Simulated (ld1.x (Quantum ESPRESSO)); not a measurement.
Am (Z = 95): what ld1.x (Quantum ESPRESSO) 7.5 does with a changed input

Command:

```bash
ld1.x < Am.in > Am.out
```

Input:

```
&input
   title='Am', zed=95., rel=0, dft='PZ', iswitch=3,
   config='[Rn] 5f7 6d0.5 7s1.5 7p0', rel_dist='average',
   nld=7, rlderiv=4.85, eminld=-6.0, emaxld=5.0, deld=0.02
 /
 &inputp
   pseudotype=3, tm=.true., lloc=-2, rcloc=2.30,
   nlcc=.true., new_core_ps=.true., rcore=1.60,
   which_augfun='PSQ', rmatch_augfun=1.80,
   file_pseudopw='Am.UPF', file_wfcaegen='ae.wfc', file_wfcncgen='nc.wfc', file_beta='beta', file_chi='chi', file_wfcusgen='us.wfc'
 /
8
6S  1  0   2.00   0.00  1.85  2.35  0.0
7S  2  0   1.50   0.00  1.85  2.35  0.0
6P  2  1   6.00   0.00  2.30  2.55  0.0
7P  3  1   0.00   0.00  2.30  2.55  0.0
6D  3  2   0.50   0.00  3.35  4.45  0.0
6D  3  2   0.00   1.80  3.35  4.45  0.0
5F  4  3   7.00   0.00  1.70  1.80  0.0
5F  4  3   0.00   3.45  1.70  1.80  0.0
 &test
   configts(1)='5f7 6s2 6p6 6d0.5 7s1.5 7p0'
 /
```

Output (end):

```
     s(5S/5S) =  1.000000  <r> =   0.7176  <r2> =    0.5750  r(max) =   0.6846
     s(5P/5P) =  1.000000  <r> =   0.7463  <r2> =    0.6245  r(max) =   0.7020
     s(4D/4D) =  1.000000  <r> =   0.3445  <r2> =    0.1362  r(max) =   0.3194
     s(6S/6S) =  1.000000  <r> =   1.6331  <r2> =    2.9846  r(max) =   1.4676
     s(5D/5D) =  1.000000  <r> =   0.8247  <r2> =    0.7718  r(max) =   0.7472
     s(4F/4F) =  1.000000  <r> =   0.3287  <r2> =    0.1257  r(max) =   0.2681
     s(6P/6P) =  1.000000  <r> =   1.8590  <r2> =    3.9043  r(max) =   1.6219
     s(5F/5F) =  1.000000  <r> =   1.2088  <r2> =    1.7966  r(max) =   0.9127
     s(6D/6D) =  1.000000  <r> =   3.3227  <r2> =   13.5277  r(max) =   2.3306
     s(7S/7S) =  1.000000  <r> =   4.8439  <r2> =   26.5625  r(max) =   4.1418
     s(7P/7P) =  1.000000  <r> =   6.4276  <r2> =   47.1391  r(max) =   5.3850

     ------------------------ End of All-electron run ------------------------

     --------------------- Generating US pseudopotential ---------------------

      Generating local potential from pseudized AE potential:
      Matching radius rcloc =   2.3000
      Enforcing V''(0)=0 (lloc=-2)

      Local pseudo, rcloc= 2.273 Estimated cut-off energy=     6.24 Ry

      Computing core charge for nlcc:

       r > 1.60 : true rho core
      Core charge pseudized with two Bessel functions
      Integrated core pseudo-charge :   8.12
      Wfc-us  6S rcutus= 2.331  Estimated cut-off energy=     9.90 Ry
      Wfc-us  7S rcutus= 2.331  Estimated cut-off energy=    18.96 Ry
      Wfc-us  6P rcutus= 2.576  Estimated cut-off energy=    12.62 Ry
      Wfc-us  7P rcutus= 2.576  Estimated cut-off energy=    21.86 Ry
      Wfc-us  6D rcutus= 4.464  Estimated cut-off energy=     5.86 Ry
      Wfc-us  6D rcutus= 4.464  Estimated cut-off energy=     7.32 Ry
      Wfc-us  5F rcutus= 1.815  Estimated cut-off energy=    48.69 Ry
      Wfc-us  5F rcutus= 1.815  Estimated cut-off energy=    42.79 Ry

     Message from routine find_qi:
     qmax not found

 %%%%%%%%%%%%%%%%%%%%%%%%%%%%%%%%%%%%%%%%%%%%%%%%%%%%%%%%%%%%%%%%%%%%%%%%%%%%%%
     Error in routine compute_q_3bess (1):
     problem with the q_i coefficients
 %%%%%%%%%%%%%%%%%%%%%%%%%%%%%%%%%%%%%%%%%%%%%%%%%%%%%%%%%%%%%%%%%%%%%%%%%%%%%%

     stopping ...
```

Problem. This input was made by a single change from one that runs to its end. What was changed?

Solution. The change: rel changed from 2 to 0. The program stops during the generation: "compute_q_3bess: problem with the q_i coefficients". Messages: qmax not found.

Cost: of two timed runs behind this (1 unconverged or failed), the shorter lasted 0.66 s of wall time and the longer 6.8 s, on one thread (processor not recorded).
